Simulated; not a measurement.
Reaction (redistribution): `C[SiH](N)[AlH2]` + `O[BH][SbH2]` → `C[SiH]([AlH2])[SbH2]` + `NBO`

Program: an electronic-structure code. Geometries: PBE0-D4/def2-TZVP. ΔE: electronic, gas phase. CCSD(T)/CBS is the MP2 limit (def2-TZVPP, def2-QZVPP) plus CCSD(T) − MP2 in def2-TZVPP, frozen cores. This one scheme is used for every species. DFT in def2-TZVPP. B3LYP here is the variant with VWN-RPA as its local correlation; programs differ in this. def2 core potentials past Kr. For Sb outer-core shells are correlated without core-valence functions, which leaves a few kJ/mol of doubt a bond. Each species was taken in one conformer, which may not be the lowest.

| level | ΔE (kcal/mol) |
| --- | --- |
| PBE-D4 | -36.7 |
| B3LYP-D4 | -33.2 |
| ωB97X-V | -31.5 |
| ωB97M-V | -33.3 |
| PBE0 | -35.3 |
| B3LYP | -31.5 |
| MP2/def2-TZVPP | -33.4 |
| CCSD/def2-TZVPP | -31.0 |

**Question.** What does CCSD(T)/CBS give? (Best estimate.)

**Answer.** The program gave: -33.3 kcal/mol. The listed levels differ from it by -3.4, 0.1, 1.8, 0.0, -2.0, 1.8, -0.1, 2.3 kcal/mol.

Largest T1 diagnostic among the species: 0.015.

The D4 term adds −1.7 kcal/mol with B3LYP and −0.9 kcal/mol with PBE0; it sums over pairs of atoms, weighted by their polarisabilities, and B3LYP, whose exchange is more repulsive, gets the larger term. In def2-TZVPP, CCSD(T) changes the Hartree–Fock value by −5.8 kcal/mol (the triples alone add −1.2 kcal/mol) and MP2 changes it by −7.0 kcal/mol.

CCSD(T)/CBS has its own doubt, a few kJ/mol and more with outer-core shells, so smaller differences from it don't rank the levels.

Wall times of runs on species here (7 to 12 atoms): PBE-D4/def2-TZVPP single point (4 runs), 1.5 to 4 s each on 2 to 4 threads; CCSD(T)/def2-QZVPP single point, 6.5 s on one NVIDIA H100 GPU, with 2 threads; MP2/def2-QZVPP single point (3 runs), 13 to 29 s each on 2 to 4 threads; CCSD(T)/def2-TZVPP single point (4 runs), 18 s to 3.1 min each on 2 to 4 threads. They ran on Arm Neoverse V1 or virtual AMD Turin (where recorded). Some hosts and some GPUs were shared, so the times are rough. The program was a development build.
